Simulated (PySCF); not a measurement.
Si(AsH2)2(H)2 (As2H6Si), SMILES [SiH2]([AsH2])[AsH2]. Atoms are numbered in the order given.

```xyz
9

Si     0.0000     0.0000     1.0297
As     2.0022     0.0000    -0.2075
As    -2.0022     0.0000    -0.2075
H      0.0000    -1.2098     1.9040
H      0.0000     1.2098     1.9040
H      1.5098     1.1013    -1.1319
H      1.5098    -1.1013    -1.1319
H     -1.5098    -1.1013    -1.1319
H     -1.5098     1.1013    -1.1319
```
Charge 0, spin multiplicity 1.

The structure is a stationary point at ωB97X-D3(BJ)/def2-SVP. This is a generated structure with no PubChem entry under its InChIKey; it may be hypothetical.

Computed with PySCF with PBE0/def2-TZVP.

ESP charges are fitted to the potential on shells at 1.4 to 2.0 van der Waals radii. Atomic charges (e):

```
atom    IAO  Mulliken  ESP fit  meta-Löwdin  Löwdin
----  -----  --------  -------  -----------  ------
Si1    0.34      0.08     0.27         0.29   -0.18
As2   -0.03     -0.18    -0.18        -0.09    0.13
As3   -0.03     -0.18    -0.18        -0.09    0.13
H4    -0.10      0.00    -0.05        -0.07   -0.03
H5    -0.10      0.00    -0.05        -0.07   -0.03
H6    -0.02      0.07     0.05         0.01   -0.01
H7    -0.02      0.07     0.05         0.01   -0.01
H8    -0.02      0.07     0.05         0.01   -0.01
H9    -0.02      0.07     0.05         0.01   -0.01
```

Computed Mayer and Wiberg (Löwdin basis) orders of the bonds:
```csv
bond,Mayer,Wiberg
Si1–As2,1.05,1.39
Si1–As3,1.05,1.39
Si1–H4,0.94,0.94
Si1–H5,0.94,0.94
As2–H6,0.94,0.98
As2–H7,0.94,0.98
As3–H8,0.94,0.98
As3–H9,0.94,0.98
```
